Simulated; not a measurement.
Ac5+, configuration [Hg] 6p4. Method: scalar-relativistic Kohn-Sham, PBEsol, spin-polarised, spherical densities, finite nucleus; open shells are filled with parallel spins first (spin-orbit coupling, left out, can overturn this in heavy ions); Fermi nuclear charge, rms radius 5.6697 fm; computed with a radial shooting solver on a logarithmic mesh with Libxc functionals.

Radial electron density D(r) = 4 pi r^2 rho(r):

```
   r/bohr * D(r) (the largest magnitude, 173, reaches the edge; | marks zero)
0.0005635 |  *
0.0007576 |   *
  0.00101 |     *
 0.001359 |        *
 0.001812 |            *
 0.002436 |                 *
 0.003275 |                       *
 0.004368 |                             *
 0.005873 |                                   *
 0.007834 |                                       *
  0.01053 |                                       *
  0.01416 |                                    *
  0.01889 |                                   *
  0.02539 |                                       *
  0.03387 |                                                 *
  0.04553 |                                                      *
  0.06122 |                                               *
  0.08165 |                                           *
   0.1098 |                                                  *
   0.1464 |                                                *
   0.1968 |                                *
   0.2647 |                                  *
    0.353 |                                  *
   0.4746 |                  *
    0.633 |           *
    0.851 |        *
    1.144 |    *
    1.526 | *
    2.052 |*
    2.736 *
    3.679 *
    4.946 *
```

D(r) has 4 maxima, at r = 0.00919, 0.0445, 0.124, 0.308 bohr, and minima at 0.0181, 0.0784, 0.220 bohr, inside which lie 1.84, 10.88, 30.11 electrons.

Time and hardware: the calculation behind this took 0.22 s of wall time on one thread (processor not recorded).
